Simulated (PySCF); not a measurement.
Computed XPS line lists of a few unrelated compounds.

Computed, not measured: PySCF 2.14.0, delta-SCF UKS SCAN, pcX-2 on the ionised atom, pcseg-1 elsewhere, spin-free X2C. Geometries: PBE0-D3(BJ)/def2-SVP; isolated species, one conformer each.

Line lists (1s up to Mg, 2p3/2 beyond, nothing for Ge or Se; areas count atoms within a level, one atom standing for each set equivalent by bonding):
1. C 1s: 291.42 eV; N 1s: 404.08 eV; Si 2p3/2: 106.13 (area 1), 106.29 (area 1) eV
2. C 1s: 291.07 (area 1), 291.11 (area 1), 293.18 (area 1) eV; F 1s: 692.50 eV; Si 2p3/2: 106.99 eV
3. C 1s: 289.56 (area 1), 289.87 (area 1), 290.17 (area 1), 290.24 (area 1), 290.44 (area 1) eV; N 1s: 405.27 eV; Si 2p3/2: 106.32 (area 1), 107.50 (area 1) eV

Structures:
A. `[SiH3]CC1=CN([SiH3])C=C1`
B. `FCCC[Se][SiH3]`
C. `C[NH][GeH2][SiH2][SiH3]`

**Question.** Which list belongs to which compound?

**Answer.** 
- 1 = C: no other candidate has these counts of sites. C 1s: 291.42 N-methyl carbon; N 1s: 404.08 nitrogen bonded to C, Ge and H; Si 2p3/2: 106.13 SiH2 silicon, 106.29 SiH3 silicon.
- 2 = B: no other candidate has this set of levels. C 1s: 291.07 chain CH2 carbon, 291.11 sp3 carbon bound to selenium, 293.18 sp3 C–F carbon; F 1s: 692.50 alkyl fluorine; Si 2p3/2: 106.99 SiH3 silicon.
- 3 = A: no other candidate has these counts of sites. C 1s: 289.56 aromatic CH carbon, 289.87 substituted aromatic carbon, 290.17 sp3 carbon bound to silicon, 290.24 aromatic CH next to a ring nitrogen, 290.44 aromatic CH next to a ring nitrogen; N 1s: 405.27 pyrrole-type nitrogen; Si 2p3/2: 106.32 SiH3 silicon, 107.50 SiH3 silicon.

For 2p shells one spin-free hole was relaxed; a mean-field spin–orbit operator and the ground-state splitting of the three 2p orbitals were then diagonalised within the shell. The shell's mean is (2 × 2p3/2 + 2p1/2)/3, and the degeneracies 2j + 1 give areas of 2:1.

Run times: 3 timed runs behind this (inputs of 15 to 19 atoms) took 79 s to 5.7 min of wall time each, on one thread of Arm Neoverse N1 (where recorded). Some hosts were shared with other jobs.
